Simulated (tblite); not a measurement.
Species: C4H10NSi2 (doublet state).
Numbering: `[CH:1]#[C:2][SiH2:3][Si@H:4]([NH2:5])[CH:6][CH3:7]` (hydrogens: H8 on C1; H9, H10 on Si3; H11 on Si4; H12, H13 on N5; H14 on C6; H15, H16, H17 on C7)

The geometry is computed with GFN2-xTB (gas phase). This method treats the open shell by occupation alone, without spin polarisation.

Q: What internal coordinates does the optimisation give?

A: 
```csv
bond,length (pm),order
C1≡C2,120.3,triple
C2–Si3,185.3,single
Si3–Si4,233.1,single
Si4–N5,173.1,single
Si4–C6,183.4,single
C6–C7,148.1,single
C1–H8,105.3,single
Si3–H9,147.2,single
Si3–H10,147.1,single
Si4–H11,148.4,single
"N5–H12, N5–H13",100.7,single
C6–H14,108.1,single
"C7–H15, C7–H16, C7–H17",109.2,single
```

Bonds in one row agree within 1 pm and their mean is given. Orders are formal, as drawn. A selection of angles:
```csv
angle,degrees
C2–C1–H8,179.0
C1–C2–Si3,176.4
C2–Si3–Si4,109.2
C2–Si3–H9,106.0
C2–Si3–H10,105.4
Si4–Si3–H9,112.4
Si4–Si3–H10,115.9
H9–Si3–H10,107.3
Si3–Si4–N5,104.1
Si3–Si4–C6,113.7
Si3–Si4–H11,109.8
N5–Si4–C6,106.7
N5–Si4–H11,114.2
C6–Si4–H11,108.3
Si4–N5–H12,118.1
Si4–N5–H13,118.5
H12–N5–H13,109.4
Si4–C6–C7,123.4
Si4–C6–H14,120.6
C7–C6–H14,115.0
C6–C7–H15,111.5
H15–C7–H16,108.2
H15–C7–H17,108.7
H16–C7–H17,106.3
```

Dihedral angles: C2–Si3–Si4–N5 -61° (synclinal); Si3–Si4–C6–C7 -74° (synclinal).

N5 (nitrogen bonded to Si and 2 H) is pyramidal (angles 118.5°, 118.1° and 109.4°, sum 346.0°, 0.26 Å off the plane of its three neighbours). Si3 (silicon bonded to C, Si and 2 H) is distorted tetrahedral (angles from 105.4° to 115.9°). C6 (carbon bonded to C, Si and H) is almost planar (angles 123.4°, 120.6° and 115.0°, sum 358.9°, 0.08 Å off the plane of its three neighbours). The C–C distances run from 1.203 Å (C1≡C2, drawn triple) to 1.481 Å (C6–C7, drawn single), a spread of 0.278 Å. Si4 (silicon bonded to C, N, Si and H) is distorted tetrahedral (angles from 104.1° to 114.2°).

Point group: C1 (no symmetry element, even within 0.4 Å). Its lowest GFN2-xTB frequency is 11 cm⁻¹, too small to tell a flat minimum from a shallow saddle. Torsions: C2–Si3–Si4–N5 -61°, Si3–Si4–N5–H 49° and -175°, Si3–Si4–C6–C7 -74°. 3 starts were optimised and ended at 0.00, 0.18 and 1.11 kcal/mol (GFN2-xTB); the lowest of these is shown.

One conformer stands for the species.

Wall times with 17 atoms in the input: GFN2-xTB harmonic vibrations run, 0.55 s; GFN2-xTB geometry optimisation, 0.67 s. They ran on one thread of Arm Neoverse V2. This isn't a like-for-like benchmark. The hosts were shared with other jobs.
